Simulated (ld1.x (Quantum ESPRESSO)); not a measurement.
## Building the PAW potential for Mn (Wu–Cohen, scalar-relativistic).

ld1.x (Quantum ESPRESSO) 7.5 was run on this input:

```
&input
   title='Mn', zed=25., rel=1, dft='WC', iswitch=3,
   config='[Ar] 3d5 4s2 4p0',
   nld=3, rlderiv=3.65, eminld=-2.0, emaxld=5.0, deld=0.02
 /
 &inputp
   pseudotype=3, lpaw=.true., tm=.true., lloc=-1, rcloc=1.75,
   nlcc=.true., new_core_ps=.true.,
   which_augfun='PSQ', rmatch_augfun=0.85,
   file_pseudopw='Mn.UPF', file_wfcaegen='ae.wfc', file_wfcncgen='nc.wfc', file_beta='beta', file_chi='chi', file_wfcusgen='us.wfc'
 /
6
4S  1  0   2.00   0.00  0.75  0.85  0.0
4S  1  0   0.00   1.10  0.75  0.85  0.0
4P  2  1   0.00   0.00  2.45  3.35  0.0
4P  2  1   0.00   0.60  2.45  3.35  0.0
3D  3  2   5.00   0.00  1.60  2.10  0.0
3D  3  2   0.00   4.85  1.60  2.10  0.0
 &test
   configts(1)='3d5 4s2 4p0'
 /
```

Command:

```bash
ld1.x < Mn.in > Mn.out
```

Output (shortened: banner, matrices, multipoles, cross overlaps and the repeated all-electron block are left out):

```
[... start of the log left out ...]
     s(2P/2P) =  1.000000  <r> =   0.2472  <r2> =    0.0751  r(max) =   0.1885
     s(3S/3S) =  1.000000  <r> =   0.8519  <r2> =    0.8382  r(max) =   0.7361
     s(3P/3P) =  1.000000  <r> =   0.9044  <r2> =    0.9657  r(max) =   0.7547
     s(3D/3D) =  1.000000  <r> =   1.2237  <r2> =    2.0291  r(max) =   0.7642
     s(4S/4S) =  1.000000  <r> =   3.0687  <r2> =   10.9374  r(max) =   2.5058
     s(4P/4P) =  1.000000  <r> =   4.4802  <r2> =   24.2010  r(max) =   3.3825

     ------------------------ End of All-electron run ------------------------

     --------------------- Generating PAW atomic setup --------------------

      Generating local potential from pseudized AE potential:
      Matching radius rcloc =   1.7500

      Local pseudo, rcloc= 1.744 Estimated cut-off energy=     8.14 Ry

      Computing core charge for nlcc:

       r > 1.08 : true rho core
      Core charge pseudized with two Bessel functions
      Integrated core pseudo-charge :  10.41
      Wfc-us  4S rcutus= 0.845  Estimated cut-off energy=    78.58 Ry
      Wfc-us  4S rcutus= 0.845  Estimated cut-off energy=    82.56 Ry
      Wfc-us  4P rcutus= 3.341  Estimated cut-off energy=     6.70 Ry
      Wfc-us  4P rcutus= 3.341  Estimated cut-off energy=     8.58 Ry
      Wfc-us  3D rcutus= 2.077  Estimated cut-off energy=    27.20 Ry
      Wfc-us  3D rcutus= 2.077  Estimated cut-off energy=    29.41 Ry

     Required augmentation: PSQ   radius:    0.850000

 %%%%%%%%%%%%%%%%%%%%%%%%%%%%%%%%%%%%%%%%%%%%%%%%%%%%%%%%%%%%%%%%%%%%%%%%%%%%%%
     Error in routine find_q (1):
     problem finding q
 %%%%%%%%%%%%%%%%%%%%%%%%%%%%%%%%%%%%%%%%%%%%%%%%%%%%%%%%%%%%%%%%%%%%%%%%%%%%%%

     stopping ...
```

The run stopped because no Bessel wave vectors were found for the pseudised augmentation function at its matching radius.

The run took about 0.13 s on one core of a shared server CPU.
